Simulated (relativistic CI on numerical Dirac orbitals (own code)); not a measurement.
Computed by Dirac-Coulomb-Breit CI, KLI orbitals optimised for each configuration, model QED (radiative potential, 1s self-energy scaled to tabulated hydrogen-like ionisation energies), valence Slater integrals scaled by 0.85, P86 correlation energy added to each configuration (own radial code, finite nucleus).

Configuration list (outside the closed core [Xe] 4f14): 5d10 5f12 6s2 6p6, 5d10 5f13 6s2 6p5, 5d10 5f12 6s2 6p5 6d, 5d10 5f11 6s2 6p6 6d, 5d10 5f11 6s2 6p6 7s, 5d10 5f11 6s2 6p6 5g, 5d10 5f11 6s2 6p6 7p, 5d10 5f12 6s2 6p5 7s, 5d10 5f11 6s2 6p6 7d, 5d10 5f11 6s2 6p6 8s, 5d10 5f11 6s2 6p6 6f, 5d10 5f11 6s2 6p6 8d, 5d10 5f11 6s2 6p6 9s, 5d10 5f13 6s 6p6, 5d10 5f12 6s 6p6 6f, 5d10 5f12 6s2 6p5 7d, 5d10 5f12 6s2 6p5 8s, 5d10 5f11 6s2 6p6 6g, 5d10 5f12 6s2 6p5 9s, 5d10 5f11 6s 6p6 7s2, 5d9 5f13 6s2 6p6, 5d10 5f14 6p6, 5d10 5f14 6p5 6d. Double excitations out of closed p, d and f shells are left out; levels of such configurations are missing from the list, as are those of other unlisted configurations, and high levels can miss mixing partners.

At this charge configurations can still be misplaced by up to about 7 % of their energy. Levels and lines within the n = 5 or 6 shells can be off by up to 10 % or somewhat more, and those that change n by about 2 %, since core polarisation is missing. Levels that differ in their count of f electrons can be misplaced by several ten thousand cm⁻¹, since the correlation energy of f electrons is missing or only estimated; rates across such gaps can be off by orders of magnitude.

Outline of the computed level scheme of Lr VI. Lowest level of each configuration: 5d10 5f12 6s2 6p6 3H_6 at 0.0000 eV; 5d10 5f13 6s2 6p5 1F_3 at 12.3635 eV; 5d10 5f11 6s2 6p6 6d 5G°_6 at 20.7378 eV.

Some strong electric-dipole decays among the lowest 45 levels: 5d10 5f11 6s2 6p6 6d 3I°_7 → 5d10 5f12 6s2 6p6 3H_6 (1.3e+08 s⁻¹); 5d10 5f11 6s2 6p6 6d 3G°_5 → 5d10 5f12 6s2 6p6 3F_4 (1.2e+08 s⁻¹); 5d10 5f11 6s2 6p6 6d 3H°_6 → 5d10 5f12 6s2 6p6 3H_6 (5.8e+07 s⁻¹); 5d10 5f11 6s2 6p6 6d 3I°_7 → 5d10 5f12 6s2 6p6 3H_6 (5.2e+07 s⁻¹); 5d10 5f11 6s2 6p6 6d 5I°_6 → 5d10 5f12 6s2 6p6 3H_6 (4.8e+07 s⁻¹); 5d10 5f11 6s2 6p6 6d 5G°_5 → 5d10 5f12 6s2 6p6 3F_4 (3.8e+07 s⁻¹); 5d10 5f11 6s2 6p6 6d 3G°_5 → 5d10 5f12 6s2 6p6 3H_6 (3.7e+07 s⁻¹); 5d10 5f11 6s2 6p6 6d 3H°_6 → 5d10 5f12 6s2 6p6 3H_6 (1.9e+07 s⁻¹).

LS names give the leading component of a level, which can be under half, so a name can repeat, a term be missing and a line seem to break the LS rules.

Run time: the run behind this took 7.4 s of wall time on one thread of Arm Neoverse V2. The host was shared with other jobs.
